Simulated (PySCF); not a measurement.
Telling isomers of C3HN3O apart by NMR

PySCF 2.14 calculation with GFN2-xTB geometry, B3LYP/pcJ-1 coupling constants and GIAO PBE0/pcSseg-1 shieldings; relativity neglected, one averaged value for each set of equivalent atoms, one computed conformer, no solvent model.

Chemical shifts δ = σref − σ; $^{1}$H, $^{13}$C against TMS, all at this level. Multiplet labels drop J under 1 Hz and among equivalent protons, and merge close values. Unscaled 3J(H,H) run several per cent high. Where no couplings were computed, multiplicities follow the n + 1 count of equivalent neighbours, and m marks all less simple cases (inequivalent or close neighbours, rings, F or P nearby). Shifts are as computed. Against solution values, carbons near 30 ppm lie about +3 ppm off and those near 130 ppm about +5 ppm (rms about the fit 2.1 ppm; single classes can miss by 10 ppm). Of 1328 compounds with measured shifts, 309 miss one by over three times the rms of a fit or turn the order of signals round; such compounds aren't used in these exercises. Signals without a measured value on file couldn't be tested in this way; 1H shifts scatter by 0.2 ppm about their fit, and single ones miss by 0.5 ppm.

(1) Tabulate the signals of `N#Cc1nnco1`, `N#Cc1ncno1` and their relative energies.

(2) What is the quickest way to tell N#Cc1nnco1 from N#Cc1ncno1?

## Answers

(1) 
| SMILES | carbon types | δC | δH | E rel. (kcal/mol) |
| --- | --- | --- | --- | --- |
| N#Cc1nnco1 | 2×C 1×CH | 159.7, 150.7, 112.9 | 8.48 (s, 1H) | 0.0 |
| N#Cc1ncno1 | 2×C 1×CH | 163.5, 161.9, 112.8 | 8.79 (s, 1H) | 6.4 |

Energies are electronic energies at PBE0/pcSseg-1 on these geometries, without zero-point or thermal terms, each for the one conformer computed, which needn't be the lowest.

(2) Both give the same number of carbon signals, with the same numbers of each carbon type, so the positions decide. The first has a substituted aromatic carbon next to the ring oxygen (C) at 150.7 ppm, the second a substituted aromatic carbon next to the ring oxygen (C) at 161.9 ppm. Their most deshielded carbons lie at 159.7 and 163.5 ppm.

Wall time of the runs with 8 atoms in the input: PBE0/pcSseg-1 NMR shielding (2 runs), 9.2 to 9.8 s each; B3LYP/pcJ-1 indirect spin-spin coupling, 35 s. They ran on one thread of Arm Neoverse V2 (where recorded). The times give a sense of scale, and aren't a controlled comparison. Some hosts were shared with other jobs, which can slow a run.
